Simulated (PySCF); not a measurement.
AlCl2H3N, charge +1, multiplicity 1. Atoms are numbered in the order given.

```xyz
7

Al    -0.0010    -0.0627    -0.0167
Cl     1.3085     0.9859    -1.1710
Cl    -1.3187     0.2871     1.4964
N      0.0181    -1.9678    -0.4997
H     -0.5184    -2.1605    -1.3582
H     -0.3894    -2.5696     0.2296
H      0.9670    -2.3213    -0.6876
```
Charge +1, spin multiplicity 1.

The structure is a stationary point at ωB97X-D3(BJ)/def2-SVP. The spin state was assumed, not searched. The isomer is the one that the SMILES or the coordinates give; other isomers of the formula were not compared.

Method: PySCF with B3LYP/def2-TZVPD.

Mulliken values depend strongly on the basis, most of all with diffuse functions as here. ESP charges are fitted to the potential on shells at 1.4 to 2.0 van der Waals radii. Atomic charges (e):

```csv
atom,Mulliken,IAO,meta-Löwdin,ESP fit
Al1,0.61,?,1.01,0.69
Cl2,-0.08,?,-0.21,-0.08
Cl3,-0.08,?,-0.21,-0.07
N4,-0.53,?,-0.50,-0.56
H5,0.35,?,0.30,0.35
H6,0.36,?,0.30,0.33
H7,0.36,?,0.30,0.34
```

Complete the blanks. (Estimate from the structure and the level; the computed values follow.)


- Al1, IAO: 1.13
- Cl2, IAO: -0.24
- Cl3, IAO: -0.24
- N4, IAO: -0.65
- H5, IAO: 0.34
- H6, IAO: 0.34
- H7, IAO: 0.34
